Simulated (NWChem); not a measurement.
CH$_{2}$ClNO$_{2}$Si; SMILES O[Si@@]1(Cl)N=CO1

```xyz
8

O      1.8945     0.2518     0.0319
Si     0.2874    -0.0258    -0.0517
Cl    -0.6185     1.7955    -0.0138
N     -0.3621    -1.2679    -1.1406
C     -0.7252    -1.8256    -0.0395
O     -0.3738    -1.1340     1.1121
H      2.4782    -0.5146    -0.0769
H     -1.2676    -2.7611     0.1040
```
Atoms are numbered in this order, from 1.

All runs use the structure optimised with B3LYP/6-31G* (spherical d).

### Question
List the 6 lowest vertical singlet excitations from B3LYP/def2-SVP, TDA (NWChem).

### Answer
```csv
state,energy (eV),oscillator strength,leading excitation (squared amplitude)
S1,5.34,0.001,HOMO → LUMO (0.98)
S2,6.55,0.048,HOMO−1 → LUMO (0.82)
S3,7.02,0.022,HOMO → LUMO+1 (0.94)
S4,7.09,0.002,HOMO−1 → LUMO+1 (0.97)
S5,7.56,0.013,HOMO−2 → LUMO (0.73)
S6,7.77,0.007,HOMO−3 → LUMO (0.83)
```
